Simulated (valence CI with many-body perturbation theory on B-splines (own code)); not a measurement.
# Rg106+: what the settings do

Computed by relativistic CI+MBPT: three valence electrons over a frozen Dirac-Fock core [He], radial functions for each j: 6 s, 6 p, 5 d, 3 f, 1 g, with the one-electron correlation potential Σ1, the two-electron term Σ2, the three-electron term Σ3, Breit, model QED; selected CI, second order for the rest, scaled by the run's own slope (own B-spline code, finite nucleus).

The last digits are not significant, and no measured levels were compared; by estimate large intervals hold to a few tenths of a per cent, small ones and those within an open d or f shell to about a per cent. The start configuration was taken from a lighter ion of the sequence.

The reference run has the lowest level (2s^2 2p1/2) J=1/2 and an ionisation energy of 51966.4 eV. Its largest variational space holds 3109 state functions.

Levels are named by their leading jj configuration (3d3/2^4 stands for four electrons in 3d with j = 3/2), which in mixed levels can hold well under half, so a name can repeat and another be missing. Letters in brackets count levels of one name in rising energy.

Changed runs:
A. Breit term on → off; QED terms on → off; highest l with Σ1, explicit Σ2 and valence Breit (higher l get mean screening factors) 3 → 1
B. scale of Σ1 1 → 0; scale of Σ2 1 → 0; three-electron term on → off
C. shift of the energy in Σ1 (hartree) 0 → -198.017; lowest core n in screening and Σ2 1 → 4
D. start configuration 2s2 2p1 → 2s3 (bad on purpose)

Excitation energies of the reference run in eV, and shifts in cm⁻¹:

```
                     Level  Reference         A       B
        (2s 2p1/2^2) J=1/2        510   -199577  +14086
        (2s^2 2p3/2) J=3/2      10879  +1046329   -6129
(2s 2p1/2 2p3/2) J=3/2 [a]      11203   +983399   +3150
    (2s 2p1/2 2p3/2) J=5/2      11238  +1355740   +4226
(2s 2p1/2 2p3/2) J=3/2 [b]      11388  +1125228   +6168
    (2s 2p1/2 2p3/2) J=1/2      11395   +981102   +6886
     (2p1/2^2 2p3/2) J=3/2      11900   +860750  +19612
        (2s 2p3/2^2) J=5/2      22116  +2226263   -4429
        (2s 2p3/2^2) J=1/2      22319  +1886415   -3593
        (2s 2p3/2^2) J=3/2      22322  +2052550   -1839
     (2p1/2 2p3/2^2) J=3/2      22676  +2030341   +8043
     (2p1/2 2p3/2^2) J=5/2      22687  +2323204   +7671
    Ionisation energy (eV)    51966.4    +186.2    -0.9
```

Run C: It gave no result: the setting left no core shell for the response of the core. The program said: "need at least one array to concatenate".

Run D: It gave no result: a shell was given more electrons than it holds. The program said: "a valence shell holds more than 4l+2 electrons".

Time and hardware: 4 of the runs behind this (1 unconverged or failed) lasted 1.7 to 2.7 s of wall time each, on one thread of AMD EPYC 9R45 (Zen 5). The hosts were shared with other jobs.
